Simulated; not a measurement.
U LXVII, 26 electrons, occupied as [Ar] 3d8 (the NIST ground configuration). Method: Dirac Kohn-Sham, PBE, spin-unpolarised, spherical densities, point nucleus; open shells are shared between the two j in proportion to 2j + 1; computed with a radial shooting solver on a logarithmic mesh with Libxc functionals.

Spin-orbit splittings of the eigenvalues, e(l+1/2) - e(l-1/2), with zeta = 2 splitting/(2l+1) and mean radii in bohr:

\begin{tabular}{lrrrrr}
shell & occ. & splitting (eV) & zeta (eV) & <r> j=l-1/2 & <r> j=l+1/2 \\ \hline
2p & 6 & 3861 & 2574 & 0.04558 & 0.05571 \\
3p & 6 & 952.5 & 635.0 & 0.1339 & 0.1505 \\
3d & 8 & 199.2 & 79.67 & 0.1290 & 0.1339 \\
\end{tabular}

Cost: the calculation behind this took 0.07 s of wall time on one thread (processor not recorded).
